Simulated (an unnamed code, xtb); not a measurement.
PBE against PBE0 for C9H13O3Si, multiplicity 2. Each level is taken at its own relaxed geometries (xtb for GFN2-xTB; the unnamed code for the rest; where no basis is named, def2-SVP; DFT functionals carry a dispersion term only where D3 is named).

The structure compared is the lowest at PBE0 among those that both levels reach and that pass the checks made (modes over 15 cm⁻¹, clear bonding, no singlet with degenerate open orbitals and, where defined, T1 under 0.022 for singlets or 0.03 for open shells and <S²> within 0.1 of the pure value). Its geometry at PBE:

```xyz
26

C     -1.5548     0.4686     2.5442
O     -1.5426    -0.3868     1.4179
Si    -0.2662    -0.5979     0.3660
O     -0.6492    -1.9133    -0.5805
C     -1.2164    -3.1198    -0.0948
O      1.0652    -0.8222     1.3604
C      2.3850    -1.0684     0.9115
C      0.0278     0.8206    -0.8178
C     -0.4651     0.7748    -2.1425
C     -0.2721     1.8576    -3.0285
C      0.4178     2.9500    -2.5314
C      0.9346     3.0687    -1.2531
C      0.7316     1.9706    -0.3874
H     -0.6791     0.2936     3.2079
H     -2.4795     0.2749     3.1264
H     -1.5583     1.5432     2.2484
H     -1.5952    -3.7042    -0.9584
H     -0.4627    -3.7415     0.4388
H     -2.0614    -2.9264     0.6012
H      3.0517    -1.1444     1.7954
H      2.4602    -2.0214     0.3407
H      2.7689    -0.2504     0.2595
H     -1.0019    -0.1230    -2.4897
H     -0.6570     1.8159    -4.0603
H      1.4819     3.9623    -0.9120
H      1.1367     2.0187     0.6381
```
Charge 0, spin multiplicity 2.

```
quantity                               GFN2-xTB     PBE  PBE0
-------------------------------------  --------  ------  ----
mean C–C bond (Å)                         1.382   1.404     ?
mean C–H bond (Å)                         1.088   1.109     ?
mean C–Si bond (Å)                        1.890   1.871     ?
mean O–C bond (Å)                         1.403   1.416     ?
mean O–Si bond (Å)                        1.627   1.670     ?
highest mode (cm⁻¹)                        3085    3118     ?
harmonic zero-point energy (kcal/mol)    125.16  125.52     ?
```

Q: Estimate the withheld PBE0 values from the levels shown.

A: 
- mean C–C bond (Å), PBE0: 1.394
- mean C–H bond (Å), PBE0: 1.100
- mean C–Si bond (Å), PBE0: 1.860
- mean O–C bond (Å), PBE0: 1.402
- mean O–Si bond (Å), PBE0: 1.652
- highest mode (cm⁻¹), PBE0: 3215
- harmonic zero-point energy (kcal/mol), PBE0: 130.15

PBE − PBE0: mean C–C bond (Å) +0.010; mean C–H bond (Å) +0.009; mean C–Si bond (Å) +0.010; mean O–C bond (Å) +0.014; mean O–Si bond (Å) +0.018; highest mode (cm⁻¹) -97; harmonic zero-point energy (kcal/mol) -4.62.

The ab initio and DFT runs are unrestricted. PBE started from a stationary point reached with GFN2-xTB; PBE0 started from a stationary point reached with GFN2-xTB. Only some starts were tried; other isomers or loose complexes may lie lower. Modes are matched by rank, not by symmetry. 

PBE0 is itself an approximate functional, so these are differences between two approximations. Differences are taken before rounding.
Like structures have the same bonds, angles within 12° and torsions within 30°; open shells and d-metal species must also agree within 0.045 Å and 12 % in the top mode, and such a diatomic may not be both longer by over 0.015 Å and stiffer by over 3 % at one level, to screen out the grossest mismatches of electronic state.
GFN2-xTB: This xTB method has no spin polarisation; the multiplicity only sets the occupations.
Bonds are judged by distance (1.2 times the sum of covalent radii, 1.32 for bridging hydrogen, 1.5 where pieces are held stiffly; atoms across a flat four-ring of two O, N, S or halogen bridges, and doubly bridged s-block atoms, are not joined).
